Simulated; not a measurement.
`OB[SiH2][AlH2]` + `CC1N[SiH2]1` → `[AlH2][CH]1N[SiH2]1` + `C[SiH2]BO`  (redistribution)

Program: an electronic-structure code. Geometries: PBE0-D4/def2-TZVP. ΔE: electronic, gas phase. CBS: MP2 limit from def2 TZ/QZ plus the TZ coupled-cluster correction, frozen cores. Functionals use def2-TZVPP. Each species was taken in one conformer, which may not be the lowest.

| level | ΔE (kcal/mol) |
| --- | --- |
| r2SCAN-D4 | -6.5 |
| CCSD/def2-SVP | -3.0 |

Q: What does CCSD(T)/CBS give? (Best estimate.)

A: The calculation gave: -7.4 kcal/mol. The listed levels differ from it by 0.9, 4.4 kcal/mol.

Largest T1 diagnostic among the species: 0.015.

Leaving LDA and LC-ωPBE aside and taking each functional with its dispersion term where it has one, the values, not all of them listed here, spread over 4.3 kcal/mol, from ωB97M-V to PBE-D4. At CCSD(T), def2-SVP lies +4.3 kcal/mol from the extrapolated value and def2-TZVPP +0.6 kcal/mol.

CCSD(T)/CBS has its own doubt, a few kJ/mol and more with outer-core shells, so smaller differences from it don't rank the levels.

Wall times of runs on species here (10 to 11 atoms): LC-wPBE/def2-TZVPP single point (4 runs), 1.4 to 3.6 s each; CCSD(T)/def2-TZVPP single point (4 runs), 28 s to 8 min each. They ran on 2 threads of various AMD EPYC and Arm Neoverse processors. The hosts were shared, and the program was a development build.
